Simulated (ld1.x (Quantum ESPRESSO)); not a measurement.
**How hard is this C TM potential?**

| Item | Value |
| --- | --- |
| Element | C |
| Generator | ld1.x (Quantum ESPRESSO) 7.5 |
| Type | norm-conserving Troullier–Martins (Kleinman–Bylander form) |
| Functional | PBE |
| Relativity | scalar-relativistic |
| Frozen core | [He] |
| Valence charge | 4 |
| Reference configuration | 2s2 2p2 |
| Partial waves | 2s (bound): rc 1.10 bohr; 2p (bound): rc 3.05 bohr; 3d channel at -0.1 Ry: rc 3.10 bohr |
| Local potential | all-electron potential smoothed inside 1.45 bohr (lloc = -2) |
| Core correction | a·sin(br)/r model core, default radius (core density twice the valence density) |

The pseudo-atom Hamiltonian at the reference potential is diagonalised in spherical Bessel functions j_l(qr) that vanish at 20 bohr, with q² up to the cutoff. All-electron valence levels (Ry): 2s -1.0107, 2p -0.3885.

How do the lowest levels (Ry) of each channel move with the cutoff, and are there ghosts?

| cutoff (Ry) | s #1 | p #1 | d #1 | d #2 | f #1 | f #2 | Σ f·Δε (mRy) |
| --- | --- | --- | --- | --- | --- | --- | --- |
| 8 | -0.8919 | -0.2912 | 0.0727 | 0.1711 | 0.1172 | 0.2522 | 432.2 |
| 15 | -0.9414 | -0.3866 | 0.0727 | 0.1711 | 0.1172 | 0.2522 | 142.4 |
| 21 | -0.9812 | -0.3883 | 0.0727 | 0.1711 | 0.1172 | 0.2522 | 59.3 |
| 35 | -1.0066 | -0.3885 | 0.0727 | 0.1711 | 0.1172 | 0.2522 | 8.2 |
| 45 | -1.0088 | -0.3885 | 0.0727 | 0.1711 | 0.1172 | 0.2522 | 3.8 |
| 60 | -1.0090 | -0.3885 | 0.0727 | 0.1711 | 0.1172 | 0.2522 | 3.4 |
| 80 | -1.0098 | -0.3885 | 0.0727 | 0.1711 | 0.1172 | 0.2522 | 1.7 |
| 110 | -1.0106 | -0.3885 | 0.0727 | 0.1711 | 0.1172 | 0.2522 | 0.2 |
| 400 | -1.0107 | -0.3885 | 0.0727 | 0.1711 | 0.1172 | 0.2522 | 0.0 |

Result: no extra level below or beside the all-electron valence levels (s, p, d, f tested); 10 mRy is reached at 35 Ry and 1 mRy at 90 Ry.

Its largest configuration-test error is +2184 meV.

Time and hardware: the run behind this took 0.88 s of wall time on one thread (processor not recorded).
